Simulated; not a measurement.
CH$_{2}$Cl, charge +1, singlet, geometry from GFN2-xTB (a state made from the parent by changing its charge); B3LYP/6-31G** run with an electronic-structure code.

The program was given this input:
Input:
```yaml
crystal:
  periodic: [false, false, false]
  atoms:
    - {symbol: C, position_ang: [-1.02179729, 0.00441857, -0.05802083]}
    - {symbol: Cl, position_ang: [0.54796997, -0.00236959, 0.03111544]}
    - {symbol: H, position_ang: [-1.58802518, 0.94412265, -0.09525762]}
    - {symbol: H, position_ang: [-1.59668052, -0.93035099, -0.08557986]}
basis:
  gaussian:
    orbitals: 6-31G__.json
    final_grid: {core_spheres: 14, valence_spheres: 28, degree: 59}
hamiltonian:
  xc: b3lyp
total_charge: 1
```
The basis file holds 6-31G** in the JSON format of the Basis Set Exchange.

The log (banner, timings and long lists left out):

```
Functional definition: B3LYP
416 factors; integrals over basis functions are off by at most 8.0e-4 eV
mean field evaluation 1: about -13579.2455 eV, gradient 3.2e1 eV
mean field evaluation 2: about -13578.0461 eV, gradient 3.7e1 eV
mean field evaluation 4: about -13581.7266 eV, gradient 1.1e0 eV
mean field evaluation 8: about -13581.7304 eV, gradient 7.7e-3 eV
mean field -13581.73035542 eV, -499.1193845341 hartree, gradient 2.9e-5 eV, S^2 0.000000; 0 other end points of the search recorded, 0 dependent functions left out
reference -13581.73050613 eV, -499.1193900726 hartree; 12, 12 occupied and 32, 32 virtual orbitals, 416 factors
Total energy: -13581.73050613 eV, -499.1193900726 hartree
```
